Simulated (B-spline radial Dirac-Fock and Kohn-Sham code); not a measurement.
# Scattering functions of Fm⁶⁺

System: Fm⁶⁺, 1s2 2s2 2p6 3s2 3p6 3d10 4s2 4p6 4d10 4f14 5s2 5p6 5d10 5f8 6s2 6p6.

Model: relativistic Hartree-Fock (Dirac-Fock) wave functions, averaged over the configuration. Program: an atomic code on a B-spline grid. f₀ is the Fourier transform of the spherical electron density, S the Waller-Hartree incoherent function, and s = sin θ/λ. The electron scattering factor follows from the Mott-Bethe formula f_e = 0.023934 Å⁻¹·(Z − f₀)/s².

| s (Å⁻¹) | f₀ | S | f_e (Å) |
| --- | --- | --- | --- |
| 0 | 94.000 | 0.000 | – |
| 0.08 | 92.218 | 1.732 | 29.101 |
| 0.1 | 91.258 | 2.607 | 20.924 |
| 0.13 | 89.495 | 4.119 | 14.878 |
| 0.16 | 87.409 | 5.769 | 11.772 |
| 0.2 | 84.258 | 8.033 | 9.419 |
| 0.24 | 80.851 | 10.261 | 7.957 |
| 0.3 | 75.602 | 13.464 | 6.488 |
| 0.38 | 68.935 | 17.494 | 5.149 |
| 0.47 | 62.378 | 21.665 | 4.076 |
| 0.58 | 55.781 | 26.170 | 3.146 |
| 0.72 | 49.104 | 31.266 | 2.350 |
| 0.89 | 42.717 | 36.852 | 1.731 |
| 1.11 | 36.311 | 43.171 | 1.237 |
| 1.38 | 30.243 | 49.521 | 0.877 |
| 1.71 | 24.389 | 55.251 | 0.619 |
| 2.12 | 19.046 | 60.705 | 0.431 |
| 2.64 | 15.061 | 66.507 | 0.292 |
| 3.27 | 12.511 | 72.193 | 0.196 |
| 4.07 | 10.041 | 77.229 | 0.130 |
| 5.05 | 7.466 | 81.200 | 0.087 |
| 6.27 | 5.584 | 84.511 | 0.057 |
| 7.79 | 4.546 | 87.227 | 0.038 |

f₀ starts at the number of electrons, 94, and has fallen to half at s ≈ 0.78 Å⁻¹. The sum of ⟨r²⟩ over the electrons is 38.81 bohr². For an ion f_e diverges as s goes to zero, because of the net charge.

Values without a named source are computed, but for edge energies of neutral atoms, which are taken from tables.
